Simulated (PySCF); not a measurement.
**Complete the spectrum of C5H10NPSi**

Compound: C5H10NPSi.
Cartesian coordinates in Å at the GFN2-xTB level; atoms count from 1:
```xyz
18
C5H10NPSi angstrom
C      1.3265   -0.6022    1.0069
C      1.1522    0.3120   -0.1848
C      1.8900    1.5266   -0.0885
N      2.4697    2.5118   -0.0152
C      0.9820   -0.2602   -1.5673
C     -0.1789    0.4186   -0.9070
Si    -1.7017   -0.5418   -0.3304
P     -2.1009   -0.0246    1.8125
H      2.3836   -0.8068    1.1750
H      0.9192   -0.1390    1.9058
H      0.8104   -1.5443    0.8374
H      1.4716    0.2333   -2.3951
H      0.9669   -1.3369   -1.6486
H     -0.3957    1.4125   -1.2875
H     -2.7848   -0.1962   -1.2594
H     -1.4671   -1.9898   -0.3951
H     -3.4556   -0.2934    1.7523
H     -2.2958    1.3268    1.5772
```

The calculation used TDDFT wB97X-D/def2-SVPD, vertical, gas phase, core orbitals frozen in the response (PySCF 2.14.0, density-fitted response routines).

Orbital energies (eV): HOMO-3 -11.47, HOMO-2 -10.75, HOMO-1 -10.13, HOMO -9.50, LUMO 1.65, LUMO+1 1.71, LUMO+2 2.06.

Lowest singlets, with some entries withheld (?).

```tsv
state	E (eV)	f	main configurations (H = HOMO, L = LUMO)
S1	6.56	?	H→L+2 (49%), H→L (36%)
S2	6.98	?	H→L+1 (68%), H→L+2 (14%)
S3	7.17	?	H→L (38%), H→L+2 (25%), H→L+1 (14%)
S4	7.31	?	H-1→L+1 (16%), H-1→L (14%), H-1→L+7 (13%)
S5	7.49	?	H→L+3 (72%), H→L+5 (10%)
S6	7.74	?	H-1→L+5 (16%), H-1→L+4 (11%), H-1→L+1 (10%)
S7	7.84	?	H→L+4 (30%), H→L+7 (22%), H→L+6 (16%)
S8	7.94	?	H-1→L (46%), H-1→L+1 (10%)
```

**Question.** Supply the missing values.

**Answer.** 
- S1: f = 0.025
- S2: f = 0.060
- S3: f = 0.193
- S4: f = 0.018
- S5: f = 0.0079
- S6: f = 0.102
- S7: f = 0.023
- S8: f = 0.010

**Question.** Where do the lowest triplets lie (Tamm–Dancoff)?

**Answer.** T1 5.87 eV, H→L (53%), H→L+2 (14%), H→L+3 (9%); T2 6.01 eV, H→L+2 (55%), H→L (10%), H→L+1 (9%); T3 6.32 eV, H-1→L+5 (22%), H-1→L+4 (8%). E(S1) − E(T1) = +0.69 eV.

**Question.** How far apart are S5 and S6, in eV and cm⁻¹?

**Answer.** 7.740 − 7.487 = 0.253 eV, or about 2040 cm⁻¹.

**Question.** What is the mean static polarisability from the same response equations?

**Answer.** 111.9 au (16.58 Å³), with principal values 95.9, 113.1 and 126.6 au.

One conformer stands for the species.

Time and hardware: the TDDFT wB97X-D/def2-SVPD run behind this (18 atoms in its input) needed 2.1 min (wall time) on one thread of Arm Neoverse N1, with a peak memory of 1.2 GiB. The host was shared with other jobs, which can slow a run.
